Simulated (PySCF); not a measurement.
C₆ coefficients of unlike pairs at UHF

Calculated with PySCF 2.14 from the dipole response of each species, C₆(A,B) = (3/π) ∫ α_A(iu) α_B(iu) du, in atomic units, from isotropic polarisabilities. For ions this is the dispersion term alone; charge-induced terms of lower order in 1/R come first.

```csv
species,configuration,basis,relativity,α (bohr³),C₆ (like pair)
Rn,[Rn] (1S),def2-TZVPPD with the def2 core potential (60 electrons) (7s6p4d2f),core potential,32.84,399.4
Fe³⁺,[Ar] 3d5 (6S),aug-cc-pwCVTZ (10s9p7d4f3g),none,1.655,4.025
F²⁺,[He] 2s2 2p3 (4S),"aug-cc-pCVTZ-DK with one added diffuse shell each of s, p, d, f type (8s7p5d3f)",spin-free X2C,1.267,1.557
Se³⁺,[Ar] 3d10 4s2 4p1 (2P),aug-cc-pVQZ-DK (8s7p5d3f2g),spin-free X2C,6.947,24.39
```

Q: Estimate C₆ for Fe³⁺ with Rn.

A: The integral gives 33.46. The combination rule 2 C_A C_B / (C_A α_B/α_A + C_B α_A/α_B) gives 32.16 and the geometric mean 40.10.

No spin-orbit coupling is included.

The other pairs:

```json
{"pair": "F²⁺, Fe³⁺", "C₆": "2.474"}
{"pair": "F²⁺, Rn", "C₆": "22.57"}
{"pair": "Se³⁺, Rn", "C₆": "97.92"}
{"pair": "Se³⁺, Fe³⁺", "C₆": "8.724"}
{"pair": "Se³⁺, F²⁺", "C₆": "5.799"}
```
